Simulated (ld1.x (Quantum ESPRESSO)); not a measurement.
## How hard is this rhenium (Re) PAW potential?

ld1.x (Quantum ESPRESSO) 7.5 input, shortened:

```
&input
   title='Re', zed=75., rel=1, dft='PBESOL', iswitch=3,
   config='[Xe] 4f14 5d5 6s2 6p0'
 /
 &inputp
   pseudotype=3, lpaw=.true., tm=.true., lloc=-2, rcloc=1.70,
   nlcc=.true., new_core_ps=.true., rcore=0.90,
   which_augfun='GAUSS', rmatch_augfun=1.15
 /
6
5S  1  0   2.00   0.00  1.55  1.70  0.0
6S  2  0   2.00   0.00  1.55  1.70  0.0
5P  2  1   6.00   0.00  1.85  2.10  0.0
6P  3  1   0.00   0.00  1.85  2.10  0.0
5D  3  2   5.00   0.00  1.45  2.00  0.0
5D  3  2   0.00  -0.10  1.45  2.00  0.0
 &test
   configts(1)='5s2 5p6 5d5 6s2 6p0'
 /
```

The pseudo-atom Hamiltonian at the reference potential is diagonalised in spherical Bessel functions j_l(qr) that vanish at 20 bohr, with q² up to the cutoff. All-electron valence levels (Ry): 5s -6.2688, 6s -0.4395, 5p -3.4567, 6p -0.0945, 5d -0.3968.

Problem. How do the lowest levels (Ry) of each channel move with the cutoff, and are there ghosts?

Solution.

```csv
cutoff (Ry),s #1,s #2,p #1,p #2,p #3,d #1,f #1,f #2,Σ f·Δε (mRy)
8,-6.0330,-0.3605,-3.2849,-0.0479,0.0625,-0.0726,0.1120,0.2351,3281.9
10,-6.1565,-0.3842,-3.3796,-0.0543,0.0606,-0.1630,0.1120,0.2350,1967.4
12,-6.2204,-0.4006,-3.4251,-0.0591,0.0592,-0.2527,0.1120,0.2350,1085.2
18,-6.2659,-0.4239,-3.4550,-0.0704,0.0563,-0.3768,0.1120,0.2350,148.0
21,-6.2679,-0.4297,-3.4561,-0.0770,0.0548,-0.3905,0.1120,0.2350,57.1
25,-6.2682,-0.4341,-3.4562,-0.0884,0.0524,-0.3952,0.1120,0.2350,23.4
30,-6.2683,-0.4380,-3.4565,-0.0936,0.0513,-0.3964,0.1120,0.2350,7.5
35,-6.2686,-0.4393,-3.4567,-0.0941,0.0512,-0.3965,0.1120,0.2350,3.3
45,-6.2688,-0.4395,-3.4567,-0.0944,0.0512,-0.3967,0.1120,0.2350,1.0
50,-6.2688,-0.4395,-3.4567,-0.0945,0.0512,-0.3968,0.1120,0.2350,0.6
55,-6.2688,-0.4395,-3.4567,-0.0945,0.0512,-0.3968,0.1120,0.2350,0.5
400,-6.2688,-0.4396,-3.4567,-0.0945,0.0512,-0.3968,0.1120,0.2350,0.0
```

Result: no extra level below or beside the all-electron valence levels (s, p, d, f tested); 10 mRy is reached at 30 Ry and 1 mRy at 45 Ry.

The run behind this needed 2 s on one thread (processor not recorded).
